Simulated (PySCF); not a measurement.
Here is a job for PySCF.
```python
from pyscf import gto, scf, dft

mol = gto.M(
    atom='''
C    -0.54116997    0.05353428    0.00083229
O     0.76176720   -0.09588941   -0.01975640
H    -0.92867698   -0.03773698    1.04276980
H    -0.81706085    1.11029291   -0.22559941
H    -1.10137993   -0.62664630   -0.66411297
''',
    basis='cc-pvdz',
    spin=1,
    verbose=4,
)

mf = dft.UKS(mol)
mf.xc = 'b3lyp5'
mf.kernel()
```

### Question
Estimate the Mulliken (on the basis functions themselves) charges in atom order that B3LYP5/cc-pVDZ run with PySCF returns for this input.

### Answer
C1 0.10, O2 -0.20, H3 0.04, H4 0.04, H5 0.00

### Question
What dipole moment does B3LYP5/cc-pVDZ give?

### Answer
1.88 D

### Question
Give the HOMO energy at the level B3LYP5/cc-pVDZ.

### Answer
-6.87 eV

### Question
Give the number of basis functions at the level B3LYP5/cc-pVDZ.

### Answer
43

### Question
What is the computed nuclear repulsion energy (B3LYP5/cc-pVDZ)?

### Answer
35.1392 Eh

These values belong to the state on which the SCF converged, which isn't shown to be the lowest.
